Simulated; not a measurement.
Reactions of C$_{2}$H$_{6}$Mg, SMILES `[CH3][Mg][CH3]`.

Computed with an electronic-structure code on PBE0-D4/def2-TZVP structures; ΔE is electronic, products minus reactants. CCSD(T)/CBS adds triple-zeta CCSD(T) − MP2 to the extrapolated MP2 energy (def2 sets, frozen cores). This one scheme is used for every species. Functionals use def2-TZVPP. For Mg outer-core shells are correlated without core-valence functions, which leaves a few kJ/mol of doubt a bond. One conformer a species, not always the lowest.

```json
{"reaction": "`[CH3][Mg][CH3]` + `B[SiH2]O` → `B[SiH2]OC` + `[CH3][MgH]`", "B2PLYP (kJ/mol)": "79", "PBE0-D4 (kJ/mol)": "76", "HF/CBS(def2) (kJ/mol)": "58", "CCSD/CBS(def2) (kJ/mol)": "86", "CCSD(T)/CBS(def2) (kJ/mol)": "87"}
{"reaction": "`[CH3][Mg][CH3]` + `CC` → `C[CH2][Mg][CH3]` + CH₄", "B2PLYP (kJ/mol)": "17", "PBE0-D4 (kJ/mol)": "16", "HF/CBS(def2) (kJ/mol)": "21", "CCSD/CBS(def2) (kJ/mol)": "17", "CCSD(T)/CBS(def2) (kJ/mol)": "16"}
{"reaction": "`[CH3][Mg][CH3]` + `OB(O)O` → `COB(O)O` + `[CH3][MgH]`", "B2PLYP (kJ/mol)": "82", "PBE0-D4 (kJ/mol)": "80", "HF/CBS(def2) (kJ/mol)": "63", "CCSD/CBS(def2) (kJ/mol)": "89", "CCSD(T)/CBS(def2) (kJ/mol)": "90"}
{"reaction": "`[CH3][Mg][CH3]` + `COCCF` → `CCOCCF` + `[CH3][MgH]`", "B2PLYP (kJ/mol)": "17", "PBE0-D4 (kJ/mol)": "13", "HF/CBS(def2) (kJ/mol)": "-2", "CCSD/CBS(def2) (kJ/mol)": "18", "CCSD(T)/CBS(def2) (kJ/mol)": "20"}
{"reaction": "`[CH3][Mg][CH3]` + `N[SiH]([SiH3])Cl` → `CN[SiH]([SiH3])Cl` + `[CH3][MgH]`", "B2PLYP (kJ/mol)": "69", "PBE0-D4 (kJ/mol)": "61", "HF/CBS(def2) (kJ/mol)": "55", "CCSD/CBS(def2) (kJ/mol)": "72", "CCSD(T)/CBS(def2) (kJ/mol)": "73"}
```

Largest T1 diagnostic: 0.012, for `COB(O)O`.

Wall times of runs on species here (5 to 15 atoms): PBE0-D4/def2-TZVPP single point (13 runs), 0.25 to 5.5 s each; PBE0-D4/def2-TZVP vibrational analysis (12 runs), 1.7 s to 6.6 min each. They ran on 2 to 8 threads of various AMD EPYC, Arm Neoverse and Intel Xeon processors (where recorded). Some hosts were shared with other jobs. The program was a development build.
